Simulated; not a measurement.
Results of a calculation; reference values are marked as such.
Fm II, 99 electrons, occupied as [Hg] 5f12 6p5 7s1 6d1 (not the ground configuration). Code: a radial shooting solver on a logarithmic mesh with Libxc functionals. Model: scalar-relativistic Kohn-Sham, revPBE, spin-polarised, spherical densities, finite nucleus; open shells are filled with parallel spins first (spin-orbit coupling, left out, can overturn this in heavy ions); Fermi nuclear charge, rms radius 5.89 fm (estimated from 0.836 A^(1/3) + 0.57 fm).

Radial electron density D(r) = 4 pi r^2 rho(r):

```
   r/bohr * D(r) (the largest magnitude, 201, reaches the edge; | marks zero)
 0.001296 |            *
 0.001521 |              *
 0.001771 |                 *
 0.002078 |                    *
 0.002439 |                       *
 0.002862 |                          *
 0.003358 |                              *
 0.003941 |                                 *
 0.004588 |                                    *
 0.005384 |                                      *
 0.006319 |                                       *
 0.007415 |                                        *
 0.008701 |                                       *
  0.01013 |                                     *
  0.01189 |                                    *
  0.01395 |                                  *
  0.01637 |                                  *
  0.01921 |                                     *
  0.02236 |                                         *
  0.02625 |                                              *
   0.0308 |                                                   *
  0.03614 |                                                      *
  0.04241 |                                                     *
  0.04938 |                                                 *
  0.05794 |                                            *
    0.068 |                                           *
   0.0798 |                                              *
  0.09364 |                                                   *
   0.1099 |                                                     *
   0.1279 |                                                *
   0.1501 |                                       *
   0.1762 |                                  *
   0.2067 |                                   *
   0.2426 |                                       *
   0.2824 |                                      *
   0.3315 |                              *
    0.389 |                    *
   0.4565 |              *
   0.5357 |             *
   0.6236 |             *
   0.7318 |           *
   0.8588 |        *
    1.008 |      *
    1.183 |    *
    1.377 |   *
    1.616 | *
    1.896 | *
    2.225 |*
    2.611 *
    3.064 *
    3.567 *
    4.186 *
    4.912 *
    5.765 *
    6.765 *
    7.875 *
    9.242 *
```

D(r) has 5 maxima, at r = 0.00718, 0.0373, 0.106, 0.255, 0.567 bohr, and minima at 0.0151, 0.0659, 0.183, 0.531 bohr, inside which lie 1.82, 10.68, 30.16, 63.90 electrons.

Time and hardware: the calculation behind this needed 0.31 s of wall time on one thread (processor not recorded).
